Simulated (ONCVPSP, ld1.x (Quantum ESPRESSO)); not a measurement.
# Hardness and transferability of assorted potentials

Generated with ld1.x 7.5 (TM, RRKJ, ultrasoft, PAW), atompaw 4.2 or ONCVPSP 4.0.1. The cutoff is in Ry: for ld1.x and atompaw files where the sum of valence levels is converged to 10 mRy in a Bessel basis, for ONCV files where the hardest occupied wave has 1 mHa per electron of residual kinetic energy. The error is the largest all-electron minus pseudo excitation energy over each file’s own test configurations (ionisations up to +4, promotions, holes and added fractions of an electron), all of which were solved. The labels leave out finer settings (local radius, basis sizes, second energies), which also bear on the numbers. Spin-polarised tests are not counted. The rows are a selection from randomly drawn settings: files with unsolved tests, undetermined cutoffs or missed reference levels are left out.

A true bound ghost makes a file unfit for plane-wave use even where its test errors are small: the radial tests pick states by their node count and pass the ghost by.

```tsv
element	potential	cutoff (Ry)	largest error (meV)	bound ghosts
S	ONCV, PBE, scalar-relativistic, rc 0.80/0.80 (sp), local smoothed, core correction yes, reference 2s2 2p6 3s2 3p1, qcut 18.8/14.1, projectors 2/3	193	-615	none
Cl	ONCV, PW91, fully relativistic, rc 1.40/1.00/1.50 (spd), local smoothed, core correction yes, reference 3s1.75 3p5.25, qcut 5/7.7/7.1, projectors 2/1/1	323	+27	none
V	ONCV, PBEsol, scalar-relativistic, rc 2.75/2.55/2.10/2.45 (spdf), local smoothed, core correction yes, reference 3d3 4s2, qcut 2.3/3.4/9.1/5.2, projectors 2/2/3/2	52	-248	none
V	ONCV, LDA (Perdew-Wang 92), non-relativistic, rc 1.10/1.60/1.50 (spd), local smoothed, core correction yes, reference 3s2 3p6 3d3, qcut 7/8/12.1, projectors 2/3/1	95	+29	none
Ni	ONCV, PBE, scalar-relativistic, rc 1.80/1.95/0.85/1.55 (spdf), local smoothed, core correction yes, reference 3d8 4s2, qcut 2.8/4.9/21.5/6.5, projectors 2/2/2/1	287	-98	s, p
Sn	ONCV, LDA (Perdew-Zunger), scalar-relativistic, rc 1.50/1.35/1.20 (spd), local smoothed, core correction yes, reference 4s2 4p6 4d10 5s2 5p2, qcut 9.6/8.8/14.6, projectors 2/2/2	99	-12	none
Sn	PAW, LDA (PZ), non-relativistic, rc 1.90/2.25/1.10 (spd), local smoothed, core correction yes, reference 4d10 5s2 5p1.5	100	+14	s, p
Eu	ONCV, LDA (Perdew-Wang 92), scalar-relativistic, rc 2.35/1.70/3.05 (spd), local smoothed, core correction yes, reference 5s2 5p6 5d1 6s1, qcut 6.1/5.8/5, projectors 2/3/2	31	-99	none
Po	ONCV, PBE, scalar-relativistic, rc 1.85/1.70/1.75 (spd), local p, core correction no, reference 5d10 6s2 6p1, qcut 3.3/4.9/9.8, projectors 1/0/2	61	+85	none
```

(1) Fill in the row for Pb: TM, revPBE, scalar-relativistic, rc 1.55/2.20 (sp), local s, core correction yes, reference 6s2 6p2.

Answers

(1) cutoff 50 Ry, largest error -619 meV, bound ghosts: none.

Run times: 10 timed runs behind this took 2.9 to 5.4 s of wall time each (median 3.5 s), on one thread (processor not recorded).
